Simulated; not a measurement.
Question: Successive ionisation energies (eV) of one element, from differences of total energies of ions in their ground configurations, starting at charge 0: 6.738, 16.477, 28.866, 38.686, 50.558, 63.046, 76.046, 89.440, 157.92, 182.17, 207.19, 232.94, 259.39, 286.49, 314.22, 349.75, 379.14. All-electron calculation, scalar-relativistic Kohn-Sham, exchange-only LDA, spin-polarised, spherical densities, point nucleus; open shells are filled with parallel spins first (spin-orbit coupling, left out, can overturn this in heavy ions). Program: a radial shooting solver on a logarithmic mesh with Libxc functionals. Which element is it?

Answer: Hassium (Z = 108). The first species listed is Hs in [Rn] 5f14 6d6 7s2, the last Hs16+ in [Rn] 5f6.

Timing: 18 timed runs behind this took 0.37 to 0.44 s of wall time each (median 0.4 s), on one thread (processor not recorded).
